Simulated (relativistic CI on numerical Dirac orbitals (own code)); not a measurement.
## Electric-dipole transitions in Fm LXI

Calculated at this level of theory: Dirac-Coulomb-Breit CI, KLI orbitals optimised for each configuration, model QED (radiative potential, 1s self-energy scaled to tabulated hydrogen-like ionisation energies), unscaled Slater integrals (own radial code, finite nucleus).

CI space (outside the closed core [Ar] 3d10): 4s2 4p6 4d4, 4s2 4p6 4d3 4f, 4s2 4p5 4d5, 4s2 4p5 4d4 4f, 4s 4p6 4d5, 4s 4p6 4d4 4f, 4s2 4p6 4d2 4f 5s, 4s2 4p6 4d3 5s, 4s2 4p6 4d3 5p, 4s2 4p6 4d3 5d, 4s2 4p5 4d4 5s, 4s2 4p6 4d3 5f, 4p6 4d5 4f, 4s 4p6 4d3 4f 5s, 4s2 4p6 4d2 5s 5p, 4s2 4p6 4d3 6s, 4s2 4p6 4d3 6p, 4s2 4p6 4d3 6f, 4s2 4p6 4d3 7p, 4p6 4d6, 4p5 4d7, 4p5 4d6 4f, 4s2 4p6 4d2 5s2, 4s2 4p6 4d 4f 5s2, 4s2 4p5 4d2 4f 5s2, 4s 4p6 4d2 4f 5s2. Double excitations out of closed p, d and f shells are left out; levels of such configurations are missing from the list, as are those of other unlisted configurations, and high levels can miss mixing partners. These lack a partner that the ground configuration has and come out too high: 4s2 4p5 4d4 5s.

```
λ vac (nm)                  Lower                       Upper   A (s⁻¹)        gf  Branching (%)
    2.7519   4s2 4p6 4d4 3F_4 [3]  4s2 4p6 4d3 4f 3H°_4 [153]  2.49e+12  2.55e+00           45.7
    2.7522   4s2 4p6 4d4 5D_2 [4]  4s2 4p6 4d3 4f 3F°_3 [159]  2.31e+12  1.84e+00           39.5
    2.7576   4s2 4p6 4d4 5D_1 [2]  4s2 4p6 4d3 4f 3D°_2 [134]  3.05e+12  1.74e+00           47.9
    2.7605   4s2 4p6 4d4 3P_0 [1]   4s2 4p6 4d3 4f 3D°_1 [55]  8.07e+12  2.77e+00           99.9
    2.7623   4s2 4p6 4d4 3F_3 [5]  4s2 4p6 4d3 4f 3F°_3 [159]  3.08e+12  2.46e+00           52.7
    2.7668   4s2 4p6 4d4 5D_1 [2]  4s2 4p6 4d3 4f 5F°_1 [131]  7.89e+12  2.72e+00           97.7
    2.7705   4s2 4p6 4d4 5D_2 [4]  4s2 4p6 4d3 4f 3F°_2 [151]  2.95e+12  1.70e+00           58.5
    2.7721   4s2 4p6 4d4 5D_2 [6]  4s2 4p6 4d3 4f 3S°_1 [271]  5.70e+12  1.97e+00           83.8
    2.7783   4s2 4p6 4d4 3F_3 [5]  4s2 4p6 4d3 4f 3H°_4 [153]  2.85e+12  2.96e+00           52.2
    2.7786   4s2 4p6 4d4 3H_4 [8]  4s2 4p6 4d3 4f 1G°_4 [273]  3.01e+12  3.13e+00           61.8
    2.7798   4s2 4p6 4d4 5D_2 [4]  4s2 4p6 4d3 4f 3D°_1 [147]  5.75e+12  2.00e+00           96.9
    2.7816   4s2 4p6 4d4 5D_3 [9]  4s2 4p6 4d3 4f 5F°_3 [275]  4.17e+12  3.39e+00           54.9
    2.7938   4s2 4p6 4d4 3F_4 [3]  4s2 4p6 4d3 4f 3I°_5 [138]  6.45e+12  8.31e+00           99.8
    2.7988   4s2 4p6 4d4 3F_4 [3]  4s2 4p6 4d3 4f 3F°_4 [136]  1.50e+12  1.58e+00           61.4
    2.8017  4s2 4p6 4d4 3H_5 [10]  4s2 4p6 4d3 4f 3I°_6 [272]  3.77e+12  5.77e+00           56.7
    2.8034   4s2 4p6 4d4 3F_4 [3]  4s2 4p6 4d3 4f 3F°_4 [135]  2.44e+12  2.59e+00           65.7
    2.8146  4s2 4p6 4d4 1I_6 [11]  4s2 4p6 4d3 4f 3I°_6 [272]  2.88e+12  4.45e+00           43.3
    2.8158  4s2 4p6 4d4 3G_4 [14]  4s2 4p6 4d3 4f 3H°_5 [280]  2.98e+12  3.89e+00           47.4
    2.8164  4s2 4p6 4d4 3F_3 [13]  4s2 4p6 4d3 4f 3H°_4 [277]  3.46e+12  3.70e+00           56.2
    2.8228  4s2 4p6 4d4 3H_5 [10]  4s2 4p6 4d3 4f 3H°_5 [264]  2.23e+12  2.93e+00           52.5
    2.8261  4s2 4p6 4d4 1I_6 [11]  4s2 4p6 4d3 4f 3I°_7 [267]  3.91e+12  7.03e+00           99.8
    2.8299   4s2 4p6 4d4 5D_2 [4]  4s2 4p6 4d3 4f 1F°_3 [132]  2.91e+12  2.45e+00           54.4
    2.8405  4s2 4p6 4d4 1I_6 [11]  4s2 4p6 4d3 4f 3I°_7 [261]  1.68e+12  3.04e+00           99.4
    2.8470  4s2 4p6 4d4 3F_4 [17]  4s2 4p6 4d3 4f 3D°_3 [296]  4.67e+12  3.97e+00           81.1
    2.8637  4s2 4p6 4d4 3F_4 [17]  4s2 4p6 4d3 4f 3F°_4 [292]  3.93e+12  4.35e+00           72.9
    2.8738  4s2 4p6 4d4 3F_4 [17]  4s2 4p6 4d3 4f 3G°_5 [288]  3.31e+12  4.51e+00           63.2
    2.8976  4s2 4p6 4d4 3G_5 [23]  4s2 4p6 4d3 4f 3H°_6 [353]  2.59e+12  4.24e+00           59.8
    2.9097  4s2 4p6 4d4 3H_6 [24]  4s2 4p6 4d3 4f 3I°_7 [351]  2.72e+12  5.19e+00          100.0
    2.9123  4s2 4p6 4d4 1G_4 [30]  4s2 4p6 4d3 4f 1H°_5 [371]  3.95e+12  5.53e+00           95.9
    3.0955  4s2 4p6 4d4 3H_6 [24]     4s2 4p5 4d5 3G°_5 [342]  3.32e+12  5.24e+00           86.8
```

Terms are leading LS components. Brackets give the number of a level in order of energy, since labels repeat. The list gives strong lines, with weight on those to low levels, without lines whose two gauges differ by over a factor of 2.5, among the lowest 400 of 8893 levels, so that lines to higher ones, which can be the strongest, are missing. Levels whose partners in the same complex of configurations lie outside the list can be far off, and so can their lines. Rates are taken at the computed energies, electric ones in the length gauge.

At this charge energies of transitions that change n are usually good to better than 1 %, and those within a shell (Δn = 0) to a few per cent.

LS names give the leading component of a level, which can be under half, so a name can repeat, a term be missing and a line seem to break the LS rules.

Run time: the run behind this took 11 s (wall time) on one thread of Arm Neoverse V2. The host was shared with other jobs, which can slow a run.
